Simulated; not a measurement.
Exchange energies: the exact (Fock) value of the Kohn-Sham orbitals and density-functional approximations, as 100 (|E| - |E exact|)/|E exact|, negative where the magnitude is too small. Species: Re [Xe] 4f14 5d5 6s2; Zn [Ar] 3d10 4s2; Sr [Kr] 5s2. All-electron calculation, non-relativistic Kohn-Sham, exchange-only PBE, spin-polarised, spherical densities, point nucleus. Program: a radial shooting solver on a logarithmic mesh with Libxc functionals. Every spin shell is full or empty, so the densities are truly spherical. Functionals are evaluated on that one density, not self-consistently.

| functional | Re | Zn | Sr |
|---|---|---|---|
| exact (hartree) | -309.859 | -69.3876 | -101.839 |
| LDA | -3.81 | -5.61 | -5.42 |
| PBE | -0.23 | -0.02 | -0.41 |
| revPBE | -0.14 | +0.19 | -0.24 |
| PW86 | -0.25 | +0.57 | +0.01 |
| WC | -0.53 | -0.67 | -0.95 |
| SOGGA | -1.74 | -2.33 | -2.50 |
| G96 | +0.57 | +0.68 | +0.33 |
| EV93 | -0.38 | +0.58 | -0.07 |
| revTPSS | -0.80 | -0.39 | -0.83 |
| SCAN | +0.15 | +0.52 | +0.23 |
| r2SCAN | -0.09 | +0.27 | -0.05 |
| TASK | -1.81 | -2.42 | -2.44 |
| MVS | +0.14 | +0.26 | +0.03 |

Timing: 3 timed runs behind this took 0.26 to 0.42 s of wall time each, on one thread (processor not recorded).
